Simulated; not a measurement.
Species: Te III. Configuration: [Kr] 4d9.5 5s2 5p2 6s0.5 (fractional occupations, a model configuration).

Calculated with a radial shooting solver on a logarithmic mesh with Libxc functionals: scalar-relativistic Kohn-Sham, r2SCAN, spin-polarised, spherical densities, finite nucleus; open shells are filled with parallel spins first (spin-orbit coupling, left out, can overturn this in heavy ions); meta-GGA in the generalised Kohn-Sham scheme; Fermi nuclear charge, rms radius 4.7423 fm.

Energy parts (eV):
| part | energy |
|---|---|
| total | -184852.729 |
| kinetic | 193683.229 |
| electron-nucleus | -445879.697 |
| Hartree | 72111.048 |
| exchange-correlation | -4767.308 |

Orbitals (lengths in bohr, moments of r in powers of bohr):
| orbital | occ. | eigenvalue (eV) | <r> | <r^4> | <1/r> |
|---|---|---|---|---|---|
| 1s up | 1 | -31711.54 | 0.02782 | 2.877e-06 | 55.57 |
| 1s down | 1 | -31711.41 | 0.02782 | 2.877e-06 | 55.57 |
| 2s up | 1 | -4902.468 | 0.1198 | 0.0004929 | 12.73 |
| 2s down | 1 | -4902.217 | 0.1198 | 0.0004929 | 12.73 |
| 2p up | 3 | -4400.619 | 0.1048 | 0.0003563 | 12.18 |
| 2p down | 3 | -4400.364 | 0.1048 | 0.0003563 | 12.18 |
| 3s up | 1 | -1003.562 | 0.3214 | 0.02125 | 4.560 |
| 3s down | 1 | -1003.445 | 0.3214 | 0.02124 | 4.560 |
| 3p up | 3 | -839.3391 | 0.3197 | 0.02244 | 4.331 |
| 3p down | 3 | -839.1727 | 0.3197 | 0.02242 | 4.331 |
| 3d up | 5 | -591.5150 | 0.2967 | 0.01995 | 4.088 |
| 3d down | 5 | -591.2499 | 0.2967 | 0.01993 | 4.088 |
| 4s up | 1 | -194.7797 | 0.7637 | 0.6388 | 1.820 |
| 4s down | 1 | -193.8903 | 0.7641 | 0.6390 | 1.818 |
| 4p up | 3 | -143.4471 | 0.8182 | 0.8881 | 1.666 |
| 4p down | 3 | -142.5780 | 0.8182 | 0.8840 | 1.665 |
| 4d up | 5 | -68.2055 | 0.9582 | 2.000 | 1.384 |
| 4d down | 4.5 | -67.2434 | 0.9538 | 1.932 | 1.388 |
| 5s up | 1 | -37.3939 | 1.937 | 25.98 | 0.6697 |
| 5s down | 1 | -34.6726 | 1.926 | 25.63 | 0.6771 |
| 5p up | 2 | -26.0233 | 2.249 | 49.04 | 0.5708 |
| 5p down | 0 | -23.0666 | 2.209 | 44.30 | 0.5810 |
| 5d up | 0 | -11.9822 | 3.320 | 254.9 | 0.3863 |
| 6s up | 0.5 | -11.6556 | 4.494 | 695.3 | 0.2838 |
| 6p up | 0 | -8.8267 | 5.175 | 1219 | 0.2458 |

The highest occupied level is 6s up at -11.656 eV. The configuration is held as typed, so some empty levels lie below it. The spin density at the nucleus is 4.984 e/bohr^3 (1s -0.465, 2s -0.381, 3s 0.720, 4s 0.837, 5s -2.679, 6s 6.953).

Run time: the run behind this needed 0.42 s of wall time on one thread (processor not recorded).
